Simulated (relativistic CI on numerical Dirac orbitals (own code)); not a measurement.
# Sg⁴⁷⁺: q coefficients and field-shift factors

Computed by Dirac-Coulomb-Breit CI, orbitals from a KLI potential per configuration, derivatives by finite differences, unscaled Slater integrals, QED left out (own radial code, finite nucleus).

CI space (outside the closed core [Ar] 3d10 4s2): 4p⁶4d¹⁰4f¹³, 4p⁶4d⁹4f¹⁴, 4p⁶4d¹⁰4f¹²5s, 4p⁶4d¹⁰4f¹¹5s², 4p⁶4d¹⁰4f¹²5p, 4p⁵4d¹⁰4f¹⁴, 4p⁶4d¹⁰4f¹²5d, 4p⁶4d⁹4f¹³5s. Levels of other configurations are missing.

With x = (α/α₀)² − 1 an excitation energy changes as ω = ω₀ + qx; K = 2q/ω₀ is the relative enhancement. Terms are leading LS components, so labels can repeat. The field-shift factor is F = δν/δ⟨r²⟩ for the transition from the lowest level.

Lowest level 4p⁶4d¹⁰4f¹³ ²F°7/2.

```csv
Level,ω₀ (cm⁻¹),q (cm⁻¹),K,F (GHz/fm²)
4p⁶4d¹⁰4f¹³ ²F°5/2,222228,204100,1.84,55.8
4p⁶4d¹⁰4f¹²5s ⁴H13/2,2851501,-3.67e+06,-2.57,19000
4p⁶4d¹⁰4f¹²5s ²H11/2,2868527,-3.66e+06,-2.55,19000
4p⁶4d¹⁰4f¹²5s ⁴F9/2,2871423,-3.67e+06,-2.56,19000
4p⁶4d¹⁰4f¹²5s ²F7/2,2882390,-3.663e+06,-2.54,19000
4p⁶4d¹⁰4f¹²5s ²D5/2,2936793,-3.664e+06,-2.5,19000
4p⁶4d¹⁰4f¹²5s ²D3/2,2940263,-3.659e+06,-2.49,19000
4p⁶4d¹⁰4f¹²5s ⁴P1/2,3039395,-3.653e+06,-2.4,19000
4p⁶4d¹⁰4f¹²5s ⁴H11/2,3073676,-3.463e+06,-2.25,19100
4p⁶4d¹⁰4f¹²5s ⁴H9/2,3074638,-3.462e+06,-2.25,19100
4p⁶4d¹⁰4f¹²5s ⁴F7/2,3091962,-3.463e+06,-2.24,19100
4p⁶4d¹⁰4f¹²5s ²G9/2,3096344,-3.46e+06,-2.23,19100
4p⁶4d¹⁰4f¹²5s ⁴F5/2,3103175,-3.459e+06,-2.23,19100
4p⁶4d¹⁰4f¹²5s ²F7/2,3105430,-3.456e+06,-2.23,19100
4p⁶4d¹⁰4f¹²5s ⁴P5/2,3154520,-3.458e+06,-2.19,19100
4p⁶4d¹⁰4f¹²5s ⁴F3/2,3158545,-3.457e+06,-2.19,19100
4p⁶4d¹⁰4f¹²5s ²I13/2,3165520,-3.469e+06,-2.19,19100
4p⁶4d¹⁰4f¹²5s ²I11/2,3167702,-3.466e+06,-2.19,19100
4p⁶4d¹⁰4f¹²5s ⁴P3/2,3190701,-3.457e+06,-2.17,19100
4p⁶4d¹⁰4f¹²5s ²P1/2,3202214,-3.452e+06,-2.16,19000
4p⁶4d¹⁰4f¹²5s ⁴H7/2,3303086,-3.258e+06,-1.97,19100
4p⁶4d¹⁰4f¹²5s ²H9/2,3312697,-3.253e+06,-1.96,19100
4p⁶4d¹⁰4f¹²5s ²D3/2,3361106,-3.26e+06,-1.94,19100
```

At this charge energies of transitions that change n are usually good to better than 1 %, and those within a shell (Δn = 0) to a few per cent.
